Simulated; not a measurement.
A set of 12 reactions (group exchange), with CCSD(T)/CBS values in kJ/mol:

```json
{"reaction": "`OB(O)CF` + `N=COCN` → `NCB(O)O` + `N=COCF`", "ΔE": "-31.6"}
{"reaction": "`C[SiH](O)Cl` + `CO[Si](O)(Cl)Cl` → `O[SiH](Cl)[Si](O)(Cl)Cl` + `COC`", "ΔE": "218.1"}
{"reaction": "`[SiH3][N]([SiH3])[AlH][Cl]` + `[GaH2][GeH3]` → `[SiH3][GeH2][GaH2]` + `[SiH3][NH][AlH][Cl]`", "ΔE": "28.9"}
{"reaction": "`C[SiH2][AlH][CH2]O` + `CCl` → `C[SiH2][AlH][CH2]Cl` + CH₃OH", "ΔE": "-31.2"}
{"reaction": "`CO[Si@@H](O)[Si@@H](O)Cl` + `C=C` → `C=C[Si@H](O)[Si@@H](O)Cl` + CH₃OH", "ΔE": "101.0"}
{"reaction": "`N=[CH][AlH][CH2][SiH3]` + SiH₄ → `[SiH3][CH2][AlH][SiH3]` + `C=N`", "ΔE": "-8.6"}
{"reaction": "`[SiH3][N]([SiH3])[AlH][Cl]` + `CCCCl` → `[CH3][AlH][N]([SiH3])[SiH3]` + `ClCCCl`", "ΔE": "188.8"}
{"reaction": "`B[Si](O)(F)Cl` + `CC1=CC1` → `BC1=CC1` + `C[Si](O)(F)Cl`", "ΔE": "-121.0"}
{"reaction": "`N[SiH2][Al]([OH])[Cl]` + `CCC` → `C[CH2][Al]([OH])[Cl]` + `C[SiH2]N`", "ΔE": "-39.1"}
{"reaction": "`CCBO` + `C=C=[C](F)[SnH3]` → `CC[BH][SnH3]` + `C=C=C(O)F`", "ΔE": "197.1"}
{"reaction": "`[CH3][GeH3]` + `N=C1CC1F` → `N=C1C[CH]1[GeH3]` + `CF`", "ΔE": "-12.6"}
{"reaction": "`CC(F)Br` + `CO/C=C/F` → `CO/C(C)=C\\F` + `FCBr`", "ΔE": "6.3"}
```

Gas-phase electronic energies from the program, PBE0-D4/def2-TZVP geometries. CCSD(T)/CBS adds triple-zeta CCSD(T) − MP2 to the extrapolated MP2 energy (def2 sets, frozen cores). This one scheme is used for every species. Double bonds are as drawn, so ΔE can hold a change between cis and trans. DFT in def2-TZVPP. B3LYP here is the variant with VWN-RPA as its local correlation; programs differ in this. Elements past krypton have def2 core potentials. For Br, Ga, Ge, Sn outer-core shells are correlated without core-valence functions, which leaves a few kJ/mol of doubt a bond. Scalar relativity is left out up to krypton. One conformer a species, not always the lowest. Close contacts that the SMILES don't draw, and that count in the energies: Cl···Al 2.46 Å in `C[SiH2][AlH][CH2]Cl`.

(1) Give the mean, mean absolute and largest difference (level minus CCSD(T)/CBS, kJ/mol) for: r2SCAN-D4, B3LYP-D4, ωB97X-V, ωB97M-V, B2PLYP, r2SCAN, HF/def2-TZVPP, CCSD/def2-TZVPP, CCSD(T)/def2-TZVPP, HF/def2-QZVPP, SCS-MP2/def2-QZVPP, HF/CBS(def2), MP2/CBS(def2), CCSD/CBS(def2). (Best estimate.)

The largest T1 diagnostic in the set is 0.014, for `C=C=[C](F)[SnH3]` (customary mark 0.02).

CCSD(T)/CBS is a level of theory with its own doubt, and the functionals carry their triple-zeta basis error, so these figures describe this set and don't rank the functionals.

Results:

(1) Computed: 
```tsv
level	mean	mean absolute	largest
r2SCAN-D4	-2.5	3.9	-9.8
B3LYP-D4	0.3	4.6	-14.3
ωB97X-V	0.5	3.9	10.5
ωB97M-V	0.2	3.3	-8.0
B2PLYP	1.7	2.8	5.2
r2SCAN	-2.2	4.0	-9.8
HF/def2-TZVPP	8.6	9.8	41.3
CCSD/def2-TZVPP	1.5	2.6	9.2
CCSD(T)/def2-TZVPP	0.0	1.0	-2.9
HF/def2-QZVPP	9.1	10.1	40.3
SCS-MP2/def2-QZVPP	2.2	3.7	7.3
HF/CBS(def2)	9.1	10.2	40.2
MP2/CBS(def2)	0.1	4.9	-12.1
CCSD/CBS(def2)	1.5	2.0	8.1
```

Wall times of runs on species here (5 to 15 atoms): PBE0-D4/def2-TZVPP single point (46 runs), 0.45 to 9.5 s each on 2 to 4 threads, plus one NVIDIA H100 GPU for 6 of the runs; r2SCAN-D4/def2-TZVPP single point (46 runs), 1.1 to 9.5 s each on 2 to 4 threads, plus one NVIDIA H100 GPU for 6 of the runs; B97M-V/def2-TZVPP single point (29 runs), 1.6 to 16 s each on 2 to 4 threads, plus one NVIDIA H100 GPU for one of the runs; CCSD(T)/def2-QZVPP single point (7 runs), 7 to 87 s each on 2 threads, plus one NVIDIA H100 GPU for 2 of the runs; PBE0-D4/def2-TZVP relaxation (46 runs), 2 s to 3.1 min each on 2 to 4 threads, plus one NVIDIA H100 GPU for 7 of the runs; PBE0-D4/def2-TZVP vibrational analysis (29 runs), 7.5 s to 4 min each on 2 to 4 threads, plus one NVIDIA H100 GPU for 2 of the runs. They ran on various AMD EPYC, Arm Neoverse and Intel Xeon processors (where recorded). Some hosts and some GPUs were shared, so the times are rough. The program was a development build.
